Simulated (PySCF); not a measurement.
Job file and geometry (Å, from PBE0-D3(BJ)/def2-SVP) of an NMR shielding run on SMILES [CH2]([SiH2]C=O)[GeH3], C₂H₈GeOSi, PySCF 2.14.0, density-fitted response routines, GIAO PBE0/pcSseg-1 NMR shielding, non-relativistic, gas phase; density fitting, a coarse starting grid and PySCF grid level 2 are the driver's defaults:

```
$ OMP_NUM_THREADS=1 python probes_run.py task.json out

{"job": {"kind": "nmr", "xc": "PBE0", "basis": "pcSseg-1"}, "charge": 0, "multiplicity": 1}
O      0.705558     1.882562     0.877352
C      1.533660     1.006763     0.964854
Si     1.201488    -0.749263     0.228589
C     -0.232651    -0.619507    -0.958874
Ge    -1.828344     0.297145    -0.247328
H      2.505431     1.218427     1.493505
H      0.891023    -1.648525     1.385146
H      2.467409    -1.237094    -0.405329
H      0.091301    -0.082513    -1.864957
H     -0.530545    -1.632868    -1.272427
H     -3.075676    -0.434467    -0.791792
H     -1.863721     0.217446     1.289488
H     -1.870556     1.757780    -0.712728
```

Problem. What does the program print?

Solution. 
```
coarse grid: 49144 points
cycle   1  E = -2521.7531660798  dE = -3.996e-01  |g| = 1.117e+00  |ddm| = 3.258e+00
cycle   2  E = -2521.3092236130  dE =  4.439e-01  |g| = 1.820e+00  |ddm| = 1.962e+00
cycle   3  E = -2521.8760004856  dE = -5.668e-01  |g| = 4.150e-01  |ddm| = 1.648e+00
cycle   4  E = -2521.9046979468  dE = -2.870e-02  |g| = 8.212e-02  |ddm| = 2.561e-01
cycle   5  E = -2521.9054982394  dE = -8.003e-04  |g| = 1.700e-02  |ddm| = 6.325e-02
cycle   6  E = -2521.9055653071  dE = -6.707e-05  |g| = 7.303e-03  |ddm| = 2.057e-02
cycle   7  E = -2521.9055769795  dE = -1.167e-05  |g| = 1.233e-03  |ddm| = 6.411e-03
cycle   8  E = -2521.9055772774  dE = -2.979e-07  |g| = 2.967e-04  |ddm| = 1.429e-03
final grid: 101568 points
cycle   9  E = -2521.9055933531  dE =  4.316e-09  |g| = 5.447e-04  |ddm| = 1.466e-03
cycle  10  E = -2521.9055931753  dE =  1.777e-07  |g| = 1.129e-03  |ddm| = 9.067e-04
cycle  11  E = -2521.9055934102  dE = -2.349e-07  |g| = 6.301e-05  |ddm| = 6.380e-04
cycle  12  E = -2521.9055934112  dE = -9.836e-10  |g| = 1.152e-05  |ddm| = 7.190e-05
converged SCF energy = -2521.9055934112

GIAO shielding tensors (ppm)
atom      isotropic    diamagn.    paramagn.     s11        s22        s33       span
  0 O     -598.038     403.083   -1001.121  -1644.386   -553.224    403.496   2047.883
  1 C      -62.306     253.974    -316.280   -192.435    -87.402     92.918    285.353
  2 Si     400.299     880.849    -480.549    348.312    383.275    469.312    121.000
  3 C      203.819     256.788     -52.969    196.028    204.439    210.991     14.963
  4 Ge    1544.773    2755.843   -1211.070   1489.337   1501.339   1643.644    154.307
  5 H       19.240      26.781      -7.541     14.161     19.810     23.750      9.589
  6 H       26.985      29.085      -2.100     23.683     25.631     31.642      7.960
  7 H       26.687      28.684      -1.997     22.949     24.767     32.345      9.395
  8 H       31.464      31.512      -0.048     25.279     29.098     40.015     14.735
  9 H       31.530      30.742       0.788     25.025     29.168     40.398     15.372
 10 H       27.249      28.262      -1.013     20.566     22.553     38.628     18.062
 11 H       27.447      29.224      -1.776     21.338     23.567     37.438     16.101
 12 H       26.771      28.750      -1.978     20.667     21.563     38.084     17.417
```

Problem. Turn these shieldings into chemical shifts. δ = σ(ref) − σ, references computed at the same level: $^{17}$O (σ = 334.56 ppm) vs H2O; $^{13}$C (σ = 184.41 ppm) and $^{29}$Si (σ = 351.99 ppm) and $^{1}$H (σ = 31.27 ppm) against TMS; $^{73}$Ge (σ = 1330.28 ppm) vs GeMe4.

Solution. Averaging equivalent atoms: O 0: 932.6; C 1: 246.7; C 3: -19.4; Si 2: -48.3; Ge 4: -214; H 5: 12.03; H 6/7: 4.43; H 10/11/12: 4.11; H 8/9: -0.23 ppm. Unscaled 17O shifts of doubly bonded oxygen tend to come out too high, by tens of ppm or more. Experimental scales use liquid or dissolved standards, which lie at an offset from isolated H2O (liquid H2O: subtract about 36 ppm).

Relativistic effects, spin–orbit coupling among them, are left out; they matter for Ge and for the light atoms bonded to it.

Size and cost of the density-fitted run: 156 basis functions, 18 s wall time on 1 thread of an Arm Neoverse V2, shared host; peak memory 0.94 GiB.
